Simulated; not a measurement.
Results of a calculation; reference values are marked as such.
Isoelectronic series with 60 electrons, all held in the configuration [Xe] 4f4 6s2, which need not be the ground one along the series. Code: a radial shooting solver on a logarithmic mesh with Libxc functionals. Model: scalar-relativistic Kohn-Sham, PBE, spin-polarised, spherical densities, point nucleus; open shells are filled with parallel spins first (spin-orbit coupling, left out, can overturn this in heavy ions). Total energies (hartree) and mean radii <r> (bohr) (* marks an orbital that is empty in some or all of the ions):

| ion | E (hartree) | 4f down* | 4f up | 6s down | 6s up |
|---|---|---|---|---|---|
| Nd | -9624.0762 | 1.270 | 1.102 | 4.511 | 4.398 |
| Eu3+ | -10841.2716 | 0.7933 | 0.7805 | 2.921 | 2.897 |
| Dy6+ | -12144.1330 | 0.6576 | 0.6512 | 2.311 | 2.300 |
| Tm9+ | -13534.1887 | 0.5730 | 0.5689 | 1.949 | 1.942 |
| Hf12+ | -15013.4061 | 0.5120 | 0.5091 | 1.699 | 1.694 |
| Re15+ | -16584.0812 | 0.4649 | 0.4626 | 1.512 | 1.509 |
| Pt18+ | -18248.8326 | 0.4268 | 0.4251 | 1.365 | 1.362 |
| Tl21+ | -20010.6275 | 0.3952 | 0.3938 | 1.246 | 1.243 |
| Po24+ | -21872.8264 | 0.3684 | 0.3672 | 1.146 | 1.144 |
| Fr27+ | -23839.2451 | 0.3453 | 0.3443 | 1.061 | 1.059 |
| Th30+ | -25914.2376 | 0.3251 | 0.3242 | 0.9870 | 0.9856 |
| Np33+ | -28102.8037 | 0.3073 | 0.3065 | 0.9225 | 0.9213 |
| Cm36+ | -30410.7315 | 0.2914 | 0.2907 | 0.8653 | 0.8642 |
| Es39+ | -32844.7880 | 0.2771 | 0.2765 | 0.8141 | 0.8132 |
| No42+ | -35412.9779 | 0.2643 | 0.2637 | 0.7679 | 0.7671 |
| Db45+ | -38124.9043 | 0.2526 | 0.2521 | 0.7259 | 0.7252 |
| Hs48+ | -40992.2838 | 0.2419 | 0.2414 | 0.6873 | 0.6867 |
| Rg51+ | -44029.7064 | 0.2321 | 0.2317 | 0.6518 | 0.6512 |
| Fl54+ | -47255.8013 | 0.2231 | 0.2227 | 0.6187 | 0.6182 |

4f down drops below 6s down between Nd and Eu3+. 4f up drops below 6s up between Nd and Eu3+.

Timing: 19 timed runs behind this took 0.37 to 0.41 s of wall time each (median 0.39 s), on one thread (processor not recorded).
